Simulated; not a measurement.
Reactions of `CO[SiH2][O][GeH3]`.

Program: an electronic-structure code. Geometries: PBE0-D4/def2-TZVP. ΔE: electronic, gas phase. CBS: MP2 limit from def2 TZ/QZ plus the TZ coupled-cluster correction, frozen cores. DFT in def2-TZVPP. For Ge outer-core shells are correlated without core-valence functions, which leaves a few kJ/mol of doubt a bond. Scalar relativity is left out up to krypton. One conformer a species, not always the lowest.

```csv
reaction,CCSD(T)/CBS(def2) (kJ/mol)
`CO[SiH2][O][GeH3]` + `ClC1CO1` → `CO[SiH2]Cl` + `[GeH3][O]C1CO1`,14
`CO[SiH2][O][GeH3]` + `BS[SiH3]` → `CO[SiH2]S[SiH3]` + `B[O][GeH3]`,?
`CO[SiH2][O][GeH3]` + `[CH3][AlH][Cl]` → `[Cl][AlH][GeH3]` + `CO[SiH2]OC`,106
`CO[SiH2][O][GeH3]` + `CC#C[SiH2]Cl` → `CO[SiH2][SiH2]Cl` + `CC#C[O][GeH3]`,269
```

Problem. Fill in the missing values. (Estimate.)

Solution. The calculation gave: `CO[SiH2][O][GeH3]` + `BS[SiH3]` → `CO[SiH2]S[SiH3]` + `B[O][GeH3]`: -3.9 kJ/mol.

Largest T1 diagnostic: 0.014, for `BS[SiH3]`.

Wall-clock times of runs on species here: PBE0-D4/def2-TZVP vibrational analysis (9 runs), 45 s to 3.7 min each. They ran on 2 to 4 threads of Arm Neoverse V1 or Intel Xeon Platinum 8259CL (where recorded). Some shared hosts; development build.
